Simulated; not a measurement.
Species: the thorium ion Th3+. Configuration: [Rn] 5f1 (the NIST ground configuration). Method: Dirac Kohn-Sham, PBE, spin-unpolarised, spherical densities, point nucleus; open shells fill j = l - 1/2 first; computed with a radial shooting solver on a logarithmic mesh with Libxc functionals.

Unscreened Slater integrals over Kohn-Sham orbitals (eV). Large and small components are both included. Empty in this configuration: 5f7/2.

| integral | value |
|---|---|
| F0(5f5/2,5f5/2) | 15.827 |
| F2(5f5/2,5f5/2) | 7.7491 |
| F4(5f5/2,5f5/2) | 4.9890 |
| F0(5f5/2,6p3/2) | 13.734 |
| F2(5f5/2,6p3/2) | 6.4557 |
| G2(5f5/2,6p3/2) | 4.7756 |
| G4(5f5/2,6p3/2) | 3.4547 |
| F0(5f5/2,6p1/2) | 14.777 |
| G2(5f5/2,6p1/2) | 5.8308 |
| F0(5f5/2,6s1/2) | 15.723 |
| G3(5f5/2,6s1/2) | 5.4379 |
| F0(5f5/2,5f7/2) | 15.644 |
| F2(5f5/2,5f7/2) | 7.6534 |
| F4(5f5/2,5f7/2) | 4.9247 |
| G2(5f5/2,5f7/2) | 7.6471 |
| G4(5f5/2,5f7/2) | 4.9215 |
| G6(5f5/2,5f7/2) | 3.5838 |
| F0(6p3/2,6p3/2) | 12.667 |
| F2(6p3/2,6p3/2) | 6.9682 |
| F0(6p3/2,6p1/2) | 13.340 |
| G2(6p3/2,6p1/2) | 6.9833 |
| F0(6p3/2,6s1/2) | 13.898 |
| G1(6p3/2,6s1/2) | 8.3497 |
| F0(6p3/2,5f7/2) | 13.627 |
| F2(6p3/2,5f7/2) | 6.4675 |
| G2(6p3/2,5f7/2) | 4.8740 |
| G4(6p3/2,5f7/2) | 3.5118 |
| F0(6p1/2,6p1/2) | 14.194 |
| F0(6p1/2,6s1/2) | 14.920 |
| G1(6p1/2,6s1/2) | 10.240 |
| F0(6p1/2,5f7/2) | 14.642 |
| G4(6p1/2,5f7/2) | 4.1729 |
| F0(6s1/2,6s1/2) | 15.811 |
| F0(6s1/2,5f7/2) | 15.559 |
| G3(6s1/2,5f7/2) | 5.4418 |
| F0(5f7/2,5f7/2) | 15.467 |
| F2(5f7/2,5f7/2) | 7.5651 |
| F4(5f7/2,5f7/2) | 4.8663 |
| F6(5f7/2,5f7/2) | 3.5428 |

The calculation behind this needed 0.27 s of wall time on one thread (processor not recorded).
